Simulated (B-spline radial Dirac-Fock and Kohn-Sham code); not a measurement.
**Magnetic form factor of the 5f shell of Cm¹⁴⁺**

System: curium as Cm¹⁴⁺, [Xe] 4f14 5d10 5f1 6s2 6p1.

Calculated with a radial finite-basis atomic code, using relativistic Hartree-Fock (Dirac-Fock) wave functions, averaged over the configuration. ⟨j_K⟩ is the integral of the 5f radial density with the spherical Bessel function j_K(4πsr), s = sin θ/λ.

```csv
s (Å⁻¹),⟨j0⟩,⟨j2⟩,⟨j4⟩,⟨j6⟩
0,1.0000,0.0000,0.0000,0.0000
0.05,0.9820,0.0072,0.0000,0.0000
0.1,0.9297,0.0277,0.0003,0.0000
0.15,0.8481,0.0588,0.0014,0.0000
0.2,0.7446,0.0964,0.0041,0.0001
0.25,0.6279,0.1358,0.0092,0.0004
0.3,0.5072,0.1724,0.0171,0.0010
0.35,0.3903,0.2025,0.0278,0.0022
0.4,0.2837,0.2235,0.0410,0.0043
0.45,0.1917,0.2343,0.0559,0.0074
0.5,0.1167,0.2349,0.0715,0.0117
0.6,0.0178,0.2104,0.0999,0.0238
0.7,-0.0239,0.1647,0.1191,0.0391
0.8,-0.0285,0.1134,0.1254,0.0548
0.9,-0.0146,0.0676,0.1196,0.0680
1,0.0043,0.0330,0.1052,0.0765
1.1,0.0210,0.0104,0.0860,0.0798
1.2,0.0324,-0.0019,0.0659,0.0781
1.4,0.0391,-0.0060,0.0312,0.0644
1.6,0.0322,0.0019,0.0096,0.0450
```

Radial moments of the shell: ⟨r²⟩ = 0.9861, ⟨r⁴⟩ = 1.474, ⟨r⁶⟩ = 3.082 in powers of bohr.
